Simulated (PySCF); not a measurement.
Isomers of C5H12O2SSi, mass 164.033 u with the commonest isotopes. Method: PBE0/pcSseg-1 in PySCF (dipole) on a GFN2-xTB geometry, gas phase. One conformer each, none proved a minimum here; rigid rotors.

Question: Order these by radius of gyration √(Σ m r²/M), largest first.
A. `[CH3:1][S:2][Si@@H:3]([O:4][CH:5]=[O:6])[CH:7]([CH3:8])[CH3:9]` with C1–S2–Si3–O4 44°, S2–Si3–O4–C5 178°, Si3–O4–C5–O6 2°, S2–Si3–C7–C8 -65°
B. `[CH3:1][C:2](=[O:3])[C@@H:4]([SH:5])[CH2:6][CH2:7][SiH2:8][OH:9]` with C1–C2–C4–S5 93°, C2–C4–S5–H 60°, C2–C4–C6–C7 67°, C4–C6–C7–Si8 63°, C6–C7–Si8–O9 -75°
C. `[CH3:1][O:2][C@@H:3]1[C@@H:4]([CH2:5][OH:6])[Si@H:7]1[S:8][CH3:9]` with C1–O2–C3–C4 160°, C3–C4–C5–O6 -60°, C4–C5–O6–H -46°, C4–Si7–S8–C9 -87°
D. `[CH3:1][S:2][SiH2:3][O:4][C:5]([CH3:6])([CH3:7])[CH:8]=[O:9]` with C1–S2–Si3–O4 174°, S2–Si3–O4–C5 46°, Si3–O4–C5–C6 -81°, O4–C5–C8–O9 -165°
E. `[CH3:1][CH2:2][CH2:3][CH2:4][O:5][C:6](=[S:7])[O:8][SiH3:9]` with C1–C2–C3–C4 180°, C2–C3–C4–O5 180°, C3–C4–O5–C6 180°, C4–O5–C6–S7 0°, O5–C6–O8–Si9 0°

Answer: E (2.764 Å), D (2.486 Å), C (2.438 Å), B (2.344 Å), A (2.261 Å).

Question: Order these by rotational constant C, largest first.
A. `[CH3:1][S:2][SiH2:3][O:4][C:5]([CH3:6])([CH3:7])[CH:8]=[O:9]` with C1–S2–Si3–O4 174°, S2–Si3–O4–C5 46°, Si3–O4–C5–C6 -81°, O4–C5–C8–O9 -165°
B. `[CH3:1][CH2:2][CH2:3][CH2:4][O:5][C:6](=[S:7])[O:8][SiH3:9]` with C1–C2–C3–C4 180°, C2–C3–C4–O5 180°, C3–C4–O5–C6 180°, C4–O5–C6–S7 0°, O5–C6–O8–Si9 0°
C. `[CH3:1][C:2](=[O:3])[C@@H:4]([SH:5])[CH2:6][CH2:7][SiH2:8][OH:9]` with C1–C2–C4–S5 93°, C2–C4–S5–H 60°, C2–C4–C6–C7 67°, C4–C6–C7–Si8 63°, C6–C7–Si8–O9 -75°
D. `[CH3:1][O:2][C@@H:3]1[C@@H:4]([CH2:5][OH:6])[Si@H:7]1[S:8][CH3:9]` with C1–O2–C3–C4 160°, C3–C4–C5–O6 -60°, C4–C5–O6–H -46°, C4–Si7–S8–C9 -87°

Answer: C (652.8 MHz), D (547.6 MHz), A (530.2 MHz), B (406.2 MHz).

Question: Order these by dipole moment, smallest first.
A. `[CH3:1][C:2](=[O:3])[C@@H:4]([SH:5])[CH2:6][CH2:7][SiH2:8][OH:9]` with C1–C2–C4–S5 93°, C2–C4–S5–H 60°, C2–C4–C6–C7 67°, C4–C6–C7–Si8 63°, C6–C7–Si8–O9 -75°
B. `[CH3:1][S:2][SiH2:3][O:4][C:5]([CH3:6])([CH3:7])[CH:8]=[O:9]` with C1–S2–Si3–O4 174°, S2–Si3–O4–C5 46°, Si3–O4–C5–C6 -81°, O4–C5–C8–O9 -165°
C. `[CH3:1][O:2][C@@H:3]1[O:4][C@@H:5]([CH3:6])[Si@@H:7]1[S:8][CH3:9]` with C1–O2–C3–O4 -66°, C5–Si7–S8–C9 -46°, O2–C3–O4–C5 -97°, C3–O4–C5–C6 -138°, O4–C5–Si7–S8 129°, O2–C3–Si7–C5 103°
D. `[CH3:1][CH2:2][CH2:3][CH2:4][O:5][C:6](=[S:7])[O:8][SiH3:9]` with C1–C2–C3–C4 180°, C2–C3–C4–O5 180°, C3–C4–O5–C6 180°, C4–O5–C6–S7 0°, O5–C6–O8–Si9 0°
E. `[CH3:1][O:2][C@@H:3]1[C@@H:4]([CH2:5][OH:6])[Si@H:7]1[S:8][CH3:9]` with C1–O2–C3–C4 160°, C3–C4–C5–O6 -60°, C4–C5–O6–H -46°, C4–Si7–S8–C9 -87°
F. `[CH3:1][S:2][Si@@H:3]([O:4][CH:5]=[O:6])[CH:7]([CH3:8])[CH3:9]` with C1–S2–Si3–O4 44°, S2–Si3–O4–C5 178°, Si3–O4–C5–O6 2°, S2–Si3–C7–C8 -65°

Answer: C (1.19 D), F (1.32 D), E (2.31 D), B (3.10 D), A (3.30 D), D (4.22 D).

```tsv
SMILES	point group	Ia (u·Å²)	Ib (u·Å²)	Ic (u·Å²)	κ	μa (D)	μb (D)	μc (D)
CC(=O)[C@@H](S)CC[SiH2]O	C1	324.93	703.25	774.19	-0.85	2.81	0.09	1.72
CS[SiH2]OC(C)(C)C=O	C1	171.07	902.52	953.16	-0.98	3.00	0.72	0.30
CS[Si@@H](OC=O)C(C)C	C1	415.28	488.32	772.89	0.35	0.84	0.82	0.61
CO[C@@H]1[C@@H](CO)[Si@H]1SC	C1	374.26	653.36	922.98	-0.44	0.88	0.93	1.93
CCCCOC(=S)O[SiH3]	Cs	302.59	959.86	1244.04	-0.81	2.55	3.37	0.00
CO[C@@H]1O[C@@H](C)[Si@@H]1SC	C1	393.08	505.12	762.28	0.08	0.60	0.50	0.89
```

Timing: 6 timed runs behind this (PBE0/pcSseg-1 NMR shielding; inputs of 21 atoms) needed 24 s to 2.8 min of wall time each (median 1.7 min), on one thread of various AMD EPYC, Arm Neoverse and Intel Xeon processors. The hosts were shared, so the times are rough.
